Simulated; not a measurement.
All-electron atom: No+ in [Rn] 5f14 7s1. All-electron calculation, scalar-relativistic Kohn-Sham, TASK exchange with Perdew-Wang LDA correlation, spin-polarised, spherical densities, finite nucleus; open shells are filled with parallel spins first (spin-orbit coupling, left out, can overturn this in heavy ions); meta-GGA in the generalised Kohn-Sham scheme; Fermi nuclear charge, rms radius 5.9 fm (estimated from 0.836 A^(1/3) + 0.57 fm). Program: a radial shooting solver on a logarithmic mesh with Libxc functionals.

Radial electron density D(r) = 4 pi r^2 rho(r):

```
   r/bohr * D(r) (the largest magnitude, 204, reaches the edge; | marks zero)
0.0006781 |      *
0.0009413 |         *
 0.001296 |             *
 0.001785 |                  *
 0.002478 |                         *
 0.003413 |                                *
   0.0047 |                                      *
 0.006524 |                                        *
 0.008984 |                                       *
  0.01237 |                                   *
  0.01704 |                                    *
  0.02365 |                                            *
  0.03257 |                                                      *
  0.04486 |                                                    *
  0.06227 |                                           *
  0.08575 |                                                  *
   0.1181 |                                                   *
   0.1639 |                                    *
   0.2258 |                                       *
   0.3109 |                                *
   0.4316 |               *
   0.5944 |              *
   0.8185 |          *
    1.136 |     *
    1.565 |  *
    2.155 |*
    2.991 *
    4.119 *
    5.673 *
    7.875 *
```

D(r) has 5 maxima, at r = 0.00684, 0.0361, 0.103, 0.247, 0.567 bohr, and minima at 0.0145, 0.0643, 0.179, 0.498 bohr, inside which lie 1.80, 10.72, 30.33, 63.28 electrons.

The calculation behind this took 0.45 s (wall time) on one thread of Arm Neoverse N1. The host was shared with other jobs, which can slow a run.
